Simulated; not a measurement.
Reactions of CH₆AlBO, SMILES `OB[CH2][AlH2]`.

Calculated with an electronic-structure code (gas phase, PBE0-D4/def2-TZVP geometries, no zero-point term in ΔE). CCSD(T)/CBS is the MP2 limit (def2-TZVPP, def2-QZVPP) plus CCSD(T) − MP2 in def2-TZVPP, frozen cores. This one scheme is used for every species. Functionals use def2-TZVPP. One conformer a species, not always the lowest. Close contacts that the SMILES don't draw, and that count in the energies: S···B 2.14 Å in `BCSBO`.

```
                                                            reaction  CCSD(T)/CBS(def2) (kJ/mol)
                                 `OB[CH2][AlH2]` → `B[CH2][AlH][OH]`                           ?
                     `OB[CH2][AlH2]` + `CC` → `CCBO` + `[CH3][AlH2]`                          32
                         `OB[CH2][AlH2]` + H₂ → `[CH3][AlH2]` + `BO`                          12
                         `OB[CH2][AlH2]` + H₂ → `B[CH2][AlH2]` + H₂O                         110
                                   `OB[CH2][AlH2]` → `BO[CH2][AlH2]`                           ?
      `OB[CH2][AlH2]` + `NC#C[SiH3]` → `[AlH2][NH]C#C[SiH3]` + `CBO`                           ?
`OB[CH2][AlH2]` + `N[SiH2][SiH3]` → `[AlH2][NH][SiH2][SiH3]` + `CBO`                         -92
                                    `OB[CH2][AlH2]` → `OC[BH][AlH2]`                         303
                   `OB[CH2][AlH2]` + `BCS` → `BCSBO` + `[CH3][AlH2]`                         -76
    `OB[CH2][AlH2]` + `[NH2][AlH2]` → `OB[NH][AlH2]` + `[CH3][AlH2]`                         -73
```

Fill in the missing values. (Estimate.)

Computed: `OB[CH2][AlH2]` → `B[CH2][AlH][OH]`: -15.5 kJ/mol; `OB[CH2][AlH2]` → `BO[CH2][AlH2]`: +144.4 kJ/mol; `OB[CH2][AlH2]` + `NC#C[SiH3]` → `[AlH2][NH]C#C[SiH3]` + `CBO`: -92.2 kJ/mol.

Largest T1 diagnostic: 0.014, for `BO[CH2][AlH2]`.

Wall-clock times of runs on species here (2 to 12 atoms): PBE0-D4/def2-TZVPP single point (20 runs), 0.05 to 7.5 s each on 2 to 4 threads; PBE0-D4/def2-TZVP relaxation (20 runs), 0.15 s to 1.7 min each on 2 to 4 threads; CCSD(T)/def2-QZVPP single point (7 runs), 0.15 s to 6.2 min each on 2 threads, plus one NVIDIA H100 GPU for one of the runs; PBE0-D4/def2-TZVP vibrational analysis (17 runs), 0.15 s to 4 min each on 2 to 4 threads. They ran on various Arm Neoverse and Intel Xeon processors (where recorded). Some hosts and some GPUs were shared, so the times are rough. The program was a development build.
